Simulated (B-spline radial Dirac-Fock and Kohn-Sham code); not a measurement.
The computed values come from a B-spline atomic structure program: relaxed Dirac-Fock hole states (ΔSCF) with Breit and QED corrections and a finite nucleus. Correlation and solid-state effects are left out.

**Question.** An atom or ion in its tabulated ground configuration has these computed binding energies (the last is its least bound level). Which is it?

```csv
level,binding energy (eV)
2p3/2,14146.0
3p1/2,4414.2
3d5/2,3294.1
4p1/2,1490.8
4p3/2,1356.7
4d5/2,1114.0
4f,831.3
```

**Answer.** Bi²⁵⁺: Z = 83 with 58 electrons, [Kr] 4d10 4f12.

**Question.** Identify the element and charge state from the binding energies below (tabulated ground configuration; the least bound level is included).

| level | binding energy (eV) |
| --- | --- |
| K | 7449.1 |
| L1 | 1510.0 |
| L2,3 | 1427.4 |

**Answer.** Mn¹⁸⁺: Z = 25 with 7 electrons, [He] 2s2 2p3. The hydrogen-like estimate √(E/Ry) = 23.4 for the K level lies 1.6 below Z; the outermost level, at 1427.4 eV, fixes the charge.

**Question.** Identify the element and charge state from the binding energies below (tabulated ground configuration; the least bound level is included).

```tsv
level	binding energy (eV)
K	191092.9
L1	48087.1
L2,3	41001.0
```

**Answer.** Mt¹⁰¹⁺: Z = 109 with 8 electrons, [He] 2s2 2p4. The hydrogen-like estimate √(E/Ry) = 118.5 for the K level lies 9.5 above Z (screening lowers it, relativity raises it); the outermost level, at 41001.0 eV, fixes the charge.

**Question.** An atom or ion in its tabulated ground configuration has these computed binding energies (the last is its least bound level). Which is it?

```csv
level,binding energy (eV)
K,16256.6
L1,3553.2
"L2,3",3397.2
```

**Answer.** Kr²⁹⁺: Z = 36 with 7 electrons, [He] 2s2 2p3. The hydrogen-like estimate √(E/Ry) = 34.6 for the K level lies 1.4 below Z; the outermost level, at 3397.2 eV, fixes the charge.
